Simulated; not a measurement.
cis-[Cr(NCS)2(acac)2]- (C12H14CrN2O4S2⁻), relaxed as a quartet with UKS PBE-D4/def2-SVP, starting from the GFN2-xTB geometry. Force threshold 0.03 eV/Å.

The relaxation made no stability test and no search for a lower SCF solution. No other spin state of charge -1 was run. Another isomer (quartet) lies 0.09 eV lower at PBE0-D4/def2-TZVP; other spin states weren't run for this one.

Start:

```tsv
atom	x (Å)	y (Å)	z (Å)
C1	0.988	1.451	-3.369
C2	-3.276	-0.086	-1.889
C3	1.900	1.277	0.632
C4	3.309	1.068	1.166
C5	1.248	2.478	0.929
C6	-0.047	2.789	0.498
C7	-0.645	4.125	0.908
C8	-0.115	-2.689	-0.889
C9	0.346	-3.946	-1.609
C10	-0.675	-2.819	0.387
C11	-1.118	-1.738	1.156
C12	-1.713	-2.023	2.526
Cr13	-0.400	0.242	-0.941
N14	0.352	0.981	-2.503
N15	-2.142	0.088	-1.643
O16	1.417	0.333	-0.044
O17	-0.779	2.050	-0.209
O18	0.047	-1.606	-1.510
O19	-1.066	-0.529	0.813
S20	1.841	2.100	-4.542
S21	-4.807	-0.334	-2.237
H22	3.663	1.936	1.714
H23	3.321	0.196	1.818
H24	3.976	0.868	0.330
H25	1.773	3.206	1.529
H26	0.046	4.709	1.508
H27	-1.560	3.948	1.472
H28	-0.912	4.681	0.012
H29	0.174	-4.838	-1.014
H30	-0.189	-4.028	-2.553
H31	1.407	-3.857	-1.836
H32	-0.767	-3.811	0.804
H33	-1.661	-3.079	2.776
H34	-2.754	-1.702	2.530
H35	-1.184	-1.442	3.279
```

Estimate the energy that the relaxation releases and the steps that it takes.

8.2 kcal/mol, in 14 steps; 55 s on 4 threads of AMD EPYC 7R13 on a shared host and a share (37 GiB) of an NVIDIA H100 80GB HBM3. No frequencies were taken in this run, so the end may be a saddle point.

Does the start keep its bonding?

By distances, no bond broke or formed. The bond that changes most is Cr13–N15, from 1.88 to 1.95 Å (atoms count from 1).

Predict the relaxed structure.


```xyz
35

C     1.024    1.686   -3.133
C    -3.179   -0.408   -1.844
C     2.005    1.335    0.649
C     3.452    1.174    1.073
C     1.359    2.579    0.833
C     0.003    2.816    0.509
C    -0.607    4.174    0.790
C    -0.153   -2.724   -0.857
C     0.225   -3.945   -1.672
C    -0.838   -2.888    0.370
C    -1.195   -1.816    1.219
C    -1.890   -2.104    2.536
Cr   -0.313    0.188   -0.725
N     0.454    1.047   -2.297
N    -2.089   -0.070   -1.484
O     1.473    0.293    0.142
O    -0.793    1.971   -0.018
O     0.193   -1.610   -1.371
O    -0.984   -0.581    0.981
S     1.799    2.544   -4.271
S    -4.660   -0.856   -2.332
H     3.845    2.057    1.611
H     3.551    0.273    1.712
H     4.071    0.995    0.169
H     1.935    3.400    1.280
H     0.078    4.852    1.332
H    -1.542    4.043    1.371
H    -0.895    4.643   -0.175
H    -0.003   -4.896   -1.155
H    -0.323   -3.914   -2.636
H     1.305   -3.902   -1.918
H    -1.081   -3.909    0.695
H    -1.945   -3.185    2.767
H    -2.919   -1.689    2.496
H    -1.362   -1.573    3.355
```
Bond lengths: 8 × C–C 1.41 to 1.52 Å; 4 × C–O 1.27 to 1.28 Å; 4 × Cr–O 1.98 to 1.99 Å; 2 × Cr–N 1.95 Å; 2 × C–N 1.20 Å; 2 × C–S 1.62 Å; 14 × C–H 1.10 to 1.11 Å.
